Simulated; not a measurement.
The numbers below are computed, except where a source is named.
Question: The einsteinium ion Es+, 98 electrons, occupied as [Hg] 5f11 6p5.5 7s1 6f0.5 (fractional occupations, a model configuration). Code: a radial shooting solver on a logarithmic mesh with Libxc functionals. Model: Dirac Kohn-Sham, Wu-Cohen GGA, spin-unpolarised, spherical densities, point nucleus; open shells fill j = l - 1/2 first.

Spin-orbit splittings of the eigenvalues, e(l+1/2) - e(l-1/2), with zeta = 2 splitting/(2l+1) and mean radii in bohr:

shell  occ.  splitting (eV)  zeta (eV)  <r> j=l-1/2  <r> j=l+1/2
2p        6            5558       3705      0.04023      0.05148
3p        6            1305      870.3       0.1228       0.1430
3d       10           252.3      100.9       0.1227       0.1285
4p        6               ?          ?       0.2808       0.3194
4d       10           62.85      25.14       0.3133       0.3244
4f       14           17.34      4.954       0.3076       0.3129
5p        6           90.58      60.39       0.5963       0.6777
5d       10           13.39      5.355       0.7431       0.7711
5f       11           1.799     0.5141        1.123        1.164
6p      5.5           14.00      9.332        1.423        1.693
6f      0.5        0.003297  0.0009420        10.23        10.26

Estimate the 4p splitting.

Answer: 352.8 eV (zeta = 235.2 eV).

Cost: the calculation behind this needed 0.44 s (wall time) on one thread of Arm Neoverse N1. The host was shared with other jobs.
